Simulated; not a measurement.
Values are calculated unless marked as measured or tabulated.
All-electron atom: Ra79+ in [He] 2s2 2p5. Code: a radial shooting solver on a logarithmic mesh with Libxc functionals. Model: non-relativistic Kohn-Sham, PBE, spin-polarised, spherical densities, point nucleus; open shells are filled with parallel spins first (spin-orbit coupling, left out, can overturn this in heavy ions); relativity is left out, which matters for an element this heavy.

Normalised radial functions P(r) = r R(r), r in bohr:

```
   r/bohr * 2s down, o 2p up (the largest magnitude, 4.01, reaches the edge; | marks zero, & curves that meet)
  0.00092                             o  *
 0.001115                             o   *
 0.001351                             o    *
 0.001637                             o    *
 0.001983                             o     *
 0.002403                             o      *
 0.002888                             |o      *
   0.0035                             |o        *
  0.00424                             |o         *
 0.005138                             | o         *
 0.006225                             |  o         *
 0.007543                             |   o         *
  0.00914                             |    o        *
  0.01107                             |      o     *
  0.01342                             |        o  *
  0.01626                             |        *  o
   0.0197                             |   *          o
  0.02387                            *|                  o
  0.02892                     *       |                     o
  0.03505              *              |                        o
  0.04246        *                    |                          o
  0.05145   *                         |                          o
  0.06185  *                          |                        o
  0.07494    *                        |                    o
   0.0908         *                   |               o
     0.11               *             |          o
   0.1333                     *       |     o
   0.1615                         *   |  o
   0.1957                            *|o
   0.2371                             &
```

2s down: eigenvalue -23117 eV, 1 radial node at r = 0.0230 bohr, <r> = 0.0707 bohr, 90 % of the charge inside 0.108 bohr. 2p up: eigenvalue -22757 eV, 0 radial nodes, <r> = 0.0595 bohr, 90 % of the charge inside 0.0954 bohr.

The calculation behind this took 0.06 s of wall time on one thread (processor not recorded).
